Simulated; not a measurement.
Neutral roentgenium, 111 electrons, occupied as [Rn] 5f14 6d10 7s1 (a chosen configuration; the ground configuration is not known).

Method: scalar-relativistic Kohn-Sham, MS2 meta-GGA, spin-unpolarised, spherical densities, finite nucleus; meta-GGA in the generalised Kohn-Sham scheme; Fermi nuclear charge, rms radius 6.05 fm (estimated from 0.836 A^(1/3) + 0.57 fm); computed with a radial shooting solver on a logarithmic mesh with Libxc functionals.

Energy parts (eV):
part                       energy
total                 -1245759.31
kinetic                1635756.41
electron-nucleus      -3308843.30
Hartree                 445500.19
exchange-correlation    -18172.61

Orbitals (lengths in bohr, moments of r in powers of bohr):
| orbital | occ. | eigenvalue (eV) | <r^4> |
|---|---|---|---|
| 1s | 2 | -187575.1 | 6.593e-08 |
| 2s | 2 | -38024.41 | 8.066e-06 |
| 2p | 6 | -28747.57 | 9.642e-06 |
| 3s | 2 | -10162.87 | 0.0002869 |
| 3p | 6 | -7682.870 | 0.0004211 |
| 3d | 10 | -6146.379 | 0.0003397 |
| 4s | 2 | -2884.458 | 0.005363 |
| 4p | 6 | -2081.534 | 0.008630 |
| 4d | 10 | -1495.457 | 0.01053 |
| 4f | 14 | -948.1006 | 0.009664 |
| 5s | 2 | -734.1117 | 0.07871 |
| 5p | 6 | -469.2132 | 0.1426 |
| 5d | 10 | -257.1509 | 0.2471 |
| 6s | 2 | -125.4131 | 1.436 |
| 5f | 14 | -63.1297 | 0.6562 |
| 6p | 6 | -56.0979 | 3.823 |
| 7s | 1 | -8.3050 | 91.38 |
| 6d | 10 | -6.3857 | 32.47 |

The highest occupied level is 6d at -6.386 eV. The electron density at the nucleus is 3.694e+07 e/bohr^3 (large components only). Summed over all electrons, <r^2> = 78.14 bohr^2, which gives a Langevin (diamagnetic) susceptibility term of -61.9 x 10^-6 cm^3/mol. The density falls to 0.001 e/bohr^3 at r = 4.34 bohr.

The run behind this took 0.19 s (wall time) on one thread of Intel Xeon Platinum 8375C. The host was shared with other jobs.
